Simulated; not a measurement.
Values are calculated unless marked as measured or tabulated.
Mt I, 109 electrons, occupied as [Rn] 5f14 6d7 7s1 7p1 (a chosen configuration; the ground configuration is not known). Code: a radial shooting solver on a logarithmic mesh with Libxc functionals. Model: Dirac Kohn-Sham, PBEsol, spin-unpolarised, spherical densities, finite nucleus; open shells are shared between the two j in proportion to 2j + 1; Fermi nuclear charge, rms radius 6.02 fm (estimated from 0.836 A^(1/3) + 0.57 fm).

Normalised radial functions P(r) = r R(r) (large component), r in bohr:

r           5f7/2    6p3/2    7p1/2
0.001061   0.0000   0.0029   0.0103
0.001256   0.0000   0.0040   0.0117
0.001485   0.0000   0.0053   0.0134
0.001743   0.0000   0.0070   0.0151
0.002062   0.0000   0.0094   0.0173
0.002439   0.0000   0.0126   0.0198
0.002885   0.0000   0.0167   0.0226
0.003413   0.0000   0.0220   0.0259
0.004037   0.0000   0.0289   0.0297
0.004738   0.0000   0.0372   0.0338
0.005604   0.0000   0.0481   0.0385
0.00663    0.0001   0.0617   0.0437
0.007842   0.0002   0.0782   0.0492
0.009277   0.0003   0.0977   0.0547
0.01089    0.0005   0.1188   0.0597
0.01288    0.0010   0.1430   0.0640
0.01523    0.0018   0.1677   0.0665
0.01802    0.0033   0.1902   0.0661
0.02132    0.0058   0.2067   0.0615
0.02502    0.0100   0.2119   0.0520
0.02959    0.0173   0.2006   0.0357
0.03501    0.0292   0.1660   0.0127
0.04141    0.0485   0.1042  -0.0159
0.04899    0.0783   0.0160  -0.0466
0.05749    0.1203  -0.0848  -0.0726
0.068      0.1825  -0.1900  -0.0889
0.08044    0.2661  -0.2666  -0.0860
0.09516    0.3703  -0.2822  -0.0584
0.1126     0.4876  -0.2124  -0.0076
0.1332     0.6011  -0.0568   0.0545
0.1563     0.6806   0.1375   0.1046
0.1848     0.7000   0.3195   0.1235
0.2187     0.6191   0.3925   0.0906
0.2587     0.4157   0.2951   0.0092
0.306      0.0946   0.0367  -0.0912
0.3591    -0.2844  -0.2720  -0.1610
0.4248    -0.6912  -0.5160  -0.1651
0.5025    -1.0243  -0.5435  -0.0836
0.5944    -1.2161  -0.3087   0.0559
0.7031    -1.2411   0.1138   0.1941
0.8251    -1.1300   0.5498   0.2671
0.9761    -0.9226   0.8954   0.2464
1.155     -0.6817   1.0394   0.1263
1.366     -0.4569   0.9809  -0.0602
1.616     -0.2772   0.7861  -0.2644
1.896     -0.1564   0.5552  -0.4332
2.243     -0.0768   0.3351  -0.5535
2.653     -0.0333   0.1743  -0.6026
3.139     -0.0125   0.0771  -0.5839
3.713     -0.0040   0.0285  -0.5124
4.392     -0.0010   0.0086  -0.4102
5.154     -0.0002   0.0022  -0.3048
6.097     0.0000   0.0004  -0.2032
7.212     0.0000   0.0001  -0.1218
8.532     0.0000   0.0000  -0.0648
10.09     0.0000   0.0000  -0.0300
11.84     0.0000   0.0000  -0.0124
14.01     0.0000   0.0000  -0.0041
16.57     0.0000   0.0000  -0.0011

5f7/2: eigenvalue -49.229 eV, 1 radial node at r = 0.319 bohr, <r> = 0.788 bohr, 90 % of the charge inside 1.20 bohr. 6p3/2: eigenvalue -45.943 eV, 4 radial nodes at r = 0.0503, 0.140, 0.312, 0.675 bohr, <r> = 1.33 bohr, 90 % of the charge inside 1.91 bohr. 7p1/2: eigenvalue -3.784 eV, 5 radial nodes at r = 0.0378, 0.115, 0.263, 0.558, 1.30 bohr, <r> = 3.42 bohr, 90 % of the charge inside 5.21 bohr.

Run time: the run behind this took 0.22 s of wall time on one thread (processor not recorded).
